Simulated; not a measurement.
Reactions of `N[SiH](O)BO`.

Calculated with an electronic-structure code (gas phase, PBE0-D4/def2-TZVP geometries, no zero-point term in ΔE). CCSD(T)/CBS adds triple-zeta CCSD(T) − MP2 to the extrapolated MP2 energy (def2 sets, frozen cores). This one scheme is used for every species. DFT in def2-TZVPP. B3LYP here is the variant with VWN-RPA as its local correlation; programs differ in this. For Br, Ge outer-core shells are correlated without core-valence functions, which leaves a few kJ/mol of doubt a bond. Scalar relativity is left out up to krypton. Each species was taken in one conformer, which may not be the lowest.

```
                                                                     reaction  HF/CBS(def2) (kJ/mol)  r2SCAN-D4 (kJ/mol)  PBE0-D4 (kJ/mol)  B3LYP-D4 (kJ/mol)
          `N[SiH](O)BO` + `O[SiH2][SiH2]F` → `OB[SiH2][SiH2]F` + `N[SiH](O)O`                    -49                 -70               -66                -61
`N[SiH](O)BO` + `[SiH3]B[SiH2][SiH3]` → `OBB[SiH3]` + `N[SiH](O)[SiH2][SiH3]`                    -30                 -23               -24                -23
            `N[SiH](O)BO` + `CO[Si](N)(O)O` → `N[SiH](O)[Si](N)(O)O` + `COBO`                    -28                 -47               -51                -48
               `N[SiH](O)BO` + `N[SiH](N)F` → `N[Si@H](O)N[Si@@H](N)F` + `BO`                   -121                -121              -114               -121
                              `N[SiH](O)BO` + `CCCO` → `OBCCO` + `C[SiH](N)O`                    -85                 -88               -81                -81
                              `N[SiH](O)BO` + `FCBr` → `N[SiH](O)Br` + `OBCF`                   -211                -195              -190               -189
        `N[SiH](O)BO` + `[NH2][GeH2][O]BF` → `[NH2][GeH2][SiH](N)O` + `OBOBF`                   -101                -107              -107               -107
                      `N[SiH](O)BO` + `N[SiH2]S` → `N[SiH2]S[SiH](N)O` + `BO`                   -112                -130              -126               -126
                            `N[SiH](O)BO` + `FCCCl` → `N[SiH](O)F` + `OBCCCl`                   -296                -288              -276               -280
                      `N[SiH](O)BO` + `N[SiH2]N` → `N[SiH2]N[SiH](N)O` + `BO`                   -125                -125              -118               -125
```

Problem. Give the CCSD(T)/CBS values in the same order. (Best estimate.)

Solution. The calculation gave: -63, -20, -40, -120, -83, -195, -102, -126, -291, -125 kJ/mol.

Largest T1 diagnostic: 0.015, for `[SiH3]B[SiH2][SiH3]`.

Wall times of runs on species here (5 to 15 atoms): PBE0-D4/def2-TZVPP single point (29 runs), 0.65 to 15 s each on 2 to 4 threads, plus one NVIDIA H100 GPU for 7 of the runs; r2SCAN-D4/def2-TZVPP single point (29 runs), 1.4 to 29 s each on 2 to 4 threads, plus one NVIDIA H100 GPU for 7 of the runs; PBE0-D4/def2-TZVP relaxation (29 runs), 3.9 s to 3 min each on 2 to 4 threads, plus one NVIDIA H100 GPU for 7 of the runs; PBE0-D4/def2-TZVP vibrational analysis (15 runs), 13 s to 2.5 min each on 2 to 4 threads. They ran on various AMD EPYC, Arm Neoverse and Intel Xeon processors (where recorded). Some hosts and some GPUs were shared with other jobs. The program was a development build.
